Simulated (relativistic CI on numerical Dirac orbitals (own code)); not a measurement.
**Charge states of plutonium**

Calculated at this level of theory: Dirac-Coulomb-Breit CI, separate exchange-only KLI orbitals for each configuration, model QED, valence Slater integrals scaled by 0.9 (own radial code, finite nucleus).

Each species is treated in one configuration, given outside its closed core. Radial values are for the open shell of highest l, unscaled and averaged over j; ζ includes the Breit term. Labels give the leading LS character, summed over repeated terms.

| Ion | Configuration | Its lowest level | LS weight (%) | g_J | g√(J(J+1)) | ζ (cm⁻¹) | Next level | E (cm⁻¹) |
| --- | --- | --- | --- | --- | --- | --- | --- | --- |
| Pu⁴⁹⁺ | 4d9 | 2D_5/2 | 100 | 1.193 | 3.53 | 197000 | 2D_3/2 | 493380 |
| Pu⁵⁰⁺ | 4d8 | 3F_4 | 84 | 1.203 | 5.38 | 199600 | J = 2 (mixed) | 36440 |
| Pu⁵¹⁺ | 4d7 | 4F_9/2 | 54 | 1.210 | 6.02 | 202200 | J = 3/2 (mixed) | 52659 |
| Pu⁵²⁺ | 4d6 | J = 4 (mixed) | 42 | 1.219 | 5.45 | 204900 | J = 2 (mixed) | 33635 |
| Pu⁵³⁺ | 4d5 | J = 5/2 (mixed) | 27 | 1.237 | 3.66 | 207600 | J = 5/2 (mixed) | 457810 |
| Pu⁵⁴⁺ | 4d4 | 3P_0 | 61 |  | 0.00 | 210300 | 5D_1 | 483640 |
| Pu⁵⁵⁺ | 4d3 | J = 3/2 (mixed) | 42 | 0.752 | 1.46 | 213000 | 4F_5/2 | 492460 |
| Pu⁵⁶⁺ | 4d2 | 3F_2 | 71 | 0.774 | 1.90 | 215700 | 3P_0 | 96749 |
| Pu⁵⁷⁺ | 4d | 2D_3/2 | 100 | 0.790 | 1.53 | 218500 | 2D_5/2 | 547470 |
| Pu⁵⁸⁺ | 3d10 4s2 4p6 | 1S_0 | 100 |  | 0.00 |  |  |  |
| Pu⁵⁹⁺ | 3d10 4s2 4p5 | 2P°_3/2 | 100 | 1.324 | 2.56 | 1.843e+06 | 2P°_1/2 | 2.7654e+06 |
| Pu⁶⁰⁺ | 3d10 4s2 4p4 | 3P_2 | 68 | 1.330 | 3.26 | 1.861e+06 | 1S_0 | 97725 |
| Pu⁶¹⁺ | 3d10 4s2 4p3 | J = 3/2 (mixed) | 49 | 1.336 | 2.59 | 1.879e+06 | 4S°_3/2 | 2.746e+06 |
| Pu⁶²⁺ | 3d10 4s2 4p2 | 3P_0 | 68 |  | 0.00 | 1.898e+06 | 3P_1 | 2.7839e+06 |
| Pu⁶³⁺ | 3d10 4s2 4p | 2P°_1/2 | 100 | 0.652 | 0.56 | 1.916e+06 | 2P°_3/2 | 2.8749e+06 |
| Pu⁶⁴⁺ | 3d10 4s2 | 1S_0 | 100 |  | 0.00 |  |  |  |
| Pu⁶⁵⁺ | 3d10 4s | 2S_1/2 | 100 | 1.988 | 1.72 |  |  |  |
| Pu⁶⁶⁺ | 3d10 | 1S_0 | 100 |  | 0.00 |  |  |  |
| Pu⁶⁷⁺ | 3d9 | 2D_5/2 | 100 | 1.181 | 3.49 | 675600 | 2D_3/2 | 1.6926e+06 |
| Pu⁶⁸⁺ | 3d8 | 3F_4 | 83 | 1.189 | 5.32 | 685400 | J = 2 (mixed) | 98384 |
| Pu⁶⁹⁺ | 3d7 | 4F_9/2 | 52 | 1.193 | 5.93 | 695200 | J = 3/2 (mixed) | 144330 |
| Pu⁷⁰⁺ | 3d6 | J = 4 (mixed) | 43 | 1.198 | 5.36 | 705200 | J = 2 (mixed) | 93805 |
| Pu⁷¹⁺ | 3d5 | J = 5/2 (mixed) | 28 | 1.209 | 3.58 | 715300 | J = 5/2 (mixed) | 1.6457e+06 |
| Pu⁷²⁺ | 3d4 | 3P_0 | 62 |  | 0.00 | 725500 | 5D_1 | 1.7155e+06 |

Time and hardware: 24 timed runs behind this needed 0.06 to 0.15 s of wall time each (median 0.08 s), on one thread (processor not recorded).
